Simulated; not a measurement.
InEt2(NMe2) (C₆H₁₆InN). Total charge 0; triplet. Geometry PBE0-D4/def2-SVP, that of the neutral singlet; atoms count from 1.

```xyz
24

In    0.290   -0.380    0.446
C    -0.187    0.230    2.480
C     0.443    1.561    2.880
H     0.123   -0.574    3.167
H    -1.287    0.287    2.542
H     0.160    1.857    3.906
H     1.545    1.524    2.854
H     0.136    2.383    2.213
C     1.493   -1.944   -0.472
C     0.668   -3.016   -1.178
H     2.135   -2.390    0.304
H     2.168   -1.442   -1.185
H     1.309   -3.775   -1.659
H     0.006   -3.556   -0.482
H     0.025   -2.593   -1.967
N    -0.622    0.816   -0.955
C    -0.411    0.683   -2.367
C    -1.537    1.869   -0.621
H    -1.348    0.454   -2.918
H     0.303   -0.127   -2.589
H    -0.003    1.611   -2.823
H    -1.685    1.938    0.468
H    -1.184    2.865   -0.968
H    -2.539    1.721   -1.078
```

In the def2 sets In takes a core potential; there is no spin–orbit coupling. At PBE0-D4/def2-TZVP a singlet of charge 0 lies 3.39 eV below the triplet at the same geometry.

Question: Estimate the Mulliken populations from the PBE0/def2-TZVP orbitals of the program.

Answer: 
```
atom  charge (e)  spin (α − β)
 In1       -0.03          1.13
  C2       -0.45         -0.05
  C3       -0.33         -0.02
  H4        0.13          0.00
  H5        0.13          0.00
  H6        0.11          0.01
  H7        0.14          0.00
  H8        0.09          0.00
  C9       -0.45         -0.05
 C10       -0.33         -0.02
 H11        0.13          0.00
 H12        0.13          0.00
 H13        0.11          0.01
 H14        0.14          0.00
 H15        0.09          0.00
 N16        0.04          0.88
 C17       -0.32         -0.07
 C18       -0.32         -0.07
 H19        0.17          0.06
 H20        0.18          0.00
 H21        0.16          0.06
 H22        0.18          0.00
 H23        0.17          0.06
 H24        0.16          0.06
```
Mulliken values depend strongly on the basis.

Question: Where does the spin sit?

Answer: Summed by element: In 1.13, C -0.27, H 0.27, N 0.88, of 2 unpaired in all. Largest on single atoms: In1 1.13, N16 0.88, C17 -0.07.

Question: And the Mayer bond orders between heavy atoms (over 0.3)?

Answer: In1–C2 0.90 (2.18 Å); In1–C9 0.90 (2.18 Å); In1–N16 0.51 (2.06 Å); C2–C3 0.99 (1.53 Å); C9–C10 0.99 (1.53 Å); N16–C17 1.01 (1.43 Å); N16–C18 1.01 (1.43 Å).
